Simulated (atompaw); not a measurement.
# nitrogen (N): PAW (atompaw) pseudisation with LDA (PW92), scalar-relativistic reference atom.

nitrogen, PAW, made with atompaw 4.2.0.5 (LDA (PW92), scalar-relativistic). Core [He], reference 2s1.75 2p3.25. Waves: 2s (bound): rc 2.65 bohr; 2s channel at 0.4 Ry: rc 2.65 bohr; 2p (bound): rc 2.65 bohr; 2p channel at 0.8 Ry: rc 2.65 bohr. Local part: bessel scheme, radius 1.90 bohr. Core correction: smooth core density matched at 1.75 bohr. Augmentation charge: sinc compensation charge, radius 2.10 bohr; PAW radius 2.65 bohr; waves and projectors: custom rrkj vanderbiltortho.

All-electron outer shells of the reference configuration (LDA (PW92), scalar-relativistic, ld1.x):

```tsv
shell	level (eV)	outermost node (bohr)	outermost maximum (bohr)
1s	-381.69	–	0.15
2s	-18.54	0.32	1.02
2p	-7.34	–	0.97
```

What the tests gave:

```json
{
 "Cutoffs needed": "10 Ry and 12 Ry (the cutoffs (Ry, on a coarse ladder) from which the occupation-weighted sum of valence levels, in a spherical-Bessel basis at the reference potential, stays within 10 and 1 mRy of its value at 400 Ry)",
 "Ghost test": "no extra level below or beside the all-electron valence levels (s, p, d, f tested) (spherical-Bessel basis up to 400 Ry, 20 bohr box)",
 "Lowest eigenvalue of the overlap operator": "0.15 (s channel)",
 "Overlap eigenvalues printed by atompaw (projector basis)": "0.0627, 1.96, 9.32, 69.6",
 "Share of each valence orbital outside the PAW sphere": "2s 4 %, 2p 9 %"
}
```

Generation and tests took about 2.3 s on one core of a shared server CPU.
